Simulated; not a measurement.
Reactions of `O[SiH](F)[O][SnH3]`.

Calculated with an electronic-structure code (gas phase, PBE0-D4/def2-TZVP geometries, no zero-point term in ΔE). CCSD(T)/CBS adds triple-zeta CCSD(T) − MP2 to the extrapolated MP2 energy (def2 sets, frozen cores). This one scheme is used for every species. def2 core potentials past Kr. For Br, Sn outer-core shells are correlated without core-valence functions, which leaves a few kJ/mol of doubt a bond. Scalar relativity is left out up to krypton. Each species was taken in one conformer, which may not be the lowest.

**Question.** Order these by ΔE at CCSD(T)/CBS, lowest first. (Best estimate.)
A. `O[SiH](F)[O][SnH3]` + CH₃OH → `O[CH2][SnH3]` + `O[SiH](O)F`
B. `O[SiH](F)[O][SnH3]` + `CSS` → `CS[S][SnH3]` + `O[SiH](O)F`
C. `O[SiH](F)[O][SnH3]` + `CO[SiH2]C[SiH3]` → `CO[SiH2][SiH](O)F` + `[SiH3]C[O][SnH3]`
D. `O[SiH](F)[O][SnH3]` + H₂ → `O[SiH2][O][SnH3]` + H–F
E. `O[SiH](F)[O][SnH3]` + `O[SiH2]N[SiH](O)Cl` → `O[Si@H](F)N[Si@H](O)Cl` + `O[SiH2][O][SnH3]`
F. `O[SiH](F)[O][SnH3]` + HBr → `[Br][SnH3]` + `O[SiH](O)F`
G. `O[SiH](F)[O][SnH3]` + NH₃ → `N[SiH](F)[O][SnH3]` + H₂O

**Answer.** F (-14.7 kcal/mol), B (-4.8 kcal/mol), E (+0.1 kcal/mol), G (+11.5 kcal/mol), A (+19.0 kcal/mol), D (+36.1 kcal/mol), C (+70.7 kcal/mol).

Largest T1 diagnostic: 0.014, for `[SiH3]C[O][SnH3]`.

Wall times of runs on species here (2 to 15 atoms): PBE0-D4/def2-TZVP relaxation (19 runs), 0.15 to 80 s each on 2 to 4 threads, plus one NVIDIA H100 GPU for 5 of the runs; PBE0-D4/def2-TZVP vibrational analysis (13 runs), 0.15 s to 2.7 min each on 2 to 4 threads. They ran on various AMD EPYC, Arm Neoverse and Intel Xeon processors (where recorded). Some hosts and some GPUs were shared, and the program was a development build.
